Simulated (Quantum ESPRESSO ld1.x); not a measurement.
Input file for ld1.x (Quantum ESPRESSO 7.5):

```
 &input
    zed=101.0,
    iswitch=1,
    rel=2,
    dft='RXC-VWN',
    config='[Ar] 3d1',
    rel_dist='energy',
    lsmall=.true.,
    prefix='ld1',
    max_out_wfc=37,
    file_charge='ld1.rho',
 /
```

Command: `OMP_NUM_THREADS=1 ld1.x < ld1.in > ld1.out`

It prints (banner and zero overlaps left out):

```
     Program LD1 v.7.5 starts

     --------------------------- All-electron run ----------------------------

     dirac relativistic calculation

     atomic number is101.00
     dft =RXC-VWN   lsd =0 sic =0 latt =0  beta=0.20 tr2=1.0E-14
     Exchange-correlation= RXC-VWN
                           (   3   2   0   0   0   0   0)
     mesh =2153 r(mesh) =  99.57185 a.u. xmin = -8.00 dx = 0.00800
     1 Ry =  13.60569312 eV, c = 137.03599908

     n l j   nl                  e(Ry)          e(Ha)          e(eV)
     Spin orbit split results
     1 0 0.5 1S 1( 2.00)    -11211.8201     -5605.9100   -152544.5830
     2 0 0.5 2S 1( 2.00)     -2605.3874     -1302.6937    -35448.1011
     2 1 0.5 2P 1( 2.00)     -2540.8672     -1270.4336    -34570.2598
     2 1 1.5 2P 1( 4.00)     -2089.4315     -1044.7157    -28428.1633
     3 0 0.5 3S 1( 2.00)     -1015.8200      -507.9100    -13820.9356
     3 1 0.5 3P 1( 2.00)      -991.6741      -495.8370    -13492.4131
     3 1 1.5 3P 1( 4.00)      -870.7575      -435.3788    -11847.2596
     3 2 1.5 3D 1( 1.00)      -842.0326      -421.0163    -11456.4377
     3 2 2.5 3D 1( 0.00)      -817.3863      -408.6931    -11121.1065
     Averaged results
     1 0     1S 1( 2.00)    -11211.8201     -5605.9100   -152544.5830
     2 0     2S 1( 2.00)     -2605.3874     -1302.6937    -35448.1011
     2 1     2P 1( 6.00)     -2239.9101     -1119.9550    -30475.5288
     3 0     3S 1( 2.00)     -1015.8200      -507.9100    -13820.9356
     3 1     3P 1( 6.00)      -911.0630      -455.5315    -12395.6441
     3 2     3D 1( 1.00)      -827.2448      -413.6224    -11255.2390

     final scf error:  1.4E-15 reached in  15 iterations

     Etot =  -54246.725755 Ry,  -27123.362878 Ha, -738064.303551 eV

     Ekin =   74858.086019 Ry,   37429.043009 Ha, 1018496.146145 eV
     Encl = -133628.149296 Ry,  -66814.074648 Ha,-1818103.591913 eV
     Eh   =    4893.302831 Ry,    2446.651416 Ha,   66576.776679 eV
     Exc  =    -369.965309 Ry,    -184.982655 Ha,   -5033.634463 eV

     normalization and overlap integrals

     s(1S/1S) =  1.000000  <r> =   0.0118  <r2> =    0.0002  r(max) =   0.0068
     s(2S/2S) =  1.000000  <r> =   0.0485  <r2> =    0.0029  r(max) =   0.0418
     s(2P/2P) =  1.000000  <r> =   0.0387  <r2> =    0.0019  r(max) =   0.0296
     s(2P/2P) =  1.000000  <r> =   0.0500  <r2> =    0.0030  r(max) =   0.0392
     s(3S/3S) =  1.000000  <r> =   0.1215  <r2> =    0.0170  r(max) =   0.1154
     s(3P/3P) =  1.000000  <r> =   0.1128  <r2> =    0.0150  r(max) =   0.1057
     s(3P/3P) =  1.000000  <r> =   0.1302  <r2> =    0.0197  r(max) =   0.1240
     s(3D/3D) =  1.000000  <r> =   0.1104  <r2> =    0.0141  r(max) =   0.0938
     s(3D/3D) =  1.000000  <r> =   0.1154  <r2> =    0.0153  r(max) =   0.0976

     ------------------------ End of All-electron run ------------------------
```

Run on one thread of a shared host, so times are rough (Intel(R) Xeon(R) Processor @ 2.60GHz): 0.61 s of CPU time, 0.65 s wall, 15 iterations on 2153 mesh points.
